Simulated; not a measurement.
A structure relaxed at PBE-D4/def2-SVP, charge -1, triplet:

Cartesian coordinates in Å:
```
V -0.002 0.003 0.007
Br 0.679 -0.975 2.234
Br -0.684 0.982 -2.219
O -1.828 0.338 0.716
C -2.865 -0.398 0.596
C -4.135 0.177 1.192
C -2.894 -1.666 -0.030
C -1.755 -2.291 -0.592
C -1.885 -3.662 -1.227
O -0.580 -1.795 -0.610
H -5.010 -0.489 1.070
H -3.973 0.376 2.272
H -4.349 1.156 0.716
H -3.851 -2.206 -0.064
H -2.913 -4.070 -1.169
H -1.181 -4.364 -0.734
H -1.578 -3.597 -2.292
O 1.821 -0.339 -0.702
C 2.861 0.393 -0.588
C 4.129 -0.193 -1.179
C 2.894 1.666 0.027
C 1.759 2.298 0.588
C 1.893 3.675 1.207
O 0.583 1.801 0.618
H 5.002 0.480 -1.084
H 4.352 -1.156 -0.674
H 3.958 -0.426 -2.250
H 3.852 2.205 0.052
H 2.922 4.077 1.148
H 1.579 3.627 2.270
H 1.196 4.374 0.700
```

Task: Give its formula, name or SMILES.

Result: trans-[VBr2(acac)2]- (C10H14Br2O4V⁻).

Task: Summarise the bond lengths by kind (pairs closer than 1.2 times the sum of covalent radii, bridged metal pairs left out).

Result: 8 × C–C 1.41 to 1.52 Å; 4 × C–O 1.28 Å; 4 × O–V 1.99 Å; 2 × Br–V 2.53 Å; 14 × C–H 1.10 to 1.11 Å. The metal has 6 neighbours: Br 2.53 Å, Br 2.53 Å, O 1.99 Å, O 1.99 Å, O 1.99 Å, O 1.99 Å.

The highest occupied level of the charge -1 triplet lies above zero (up to 0.07 eV). By energy differences its removal costs 3.83 eV (vertical, to the charge 0 doublet, at CAM-B3LYP-D4/def2-TZVP). The relaxation made no stability test and no search for a lower SCF solution.

The PBE-D4/def2-SVP relaxation behind this (31 atoms in its input) took 55 s of wall time on one NVIDIA H100 GPU, with 2 threads of AMD EPYC 7R13. Launch command: `dft run in.yaml --threads 2 --pin off --events-out ev --progress --plain --max-ram 32768MiB --backend cuda --devices 0, --max-vram 18GiB`. The host and GPU were shared, and the program was a development build.
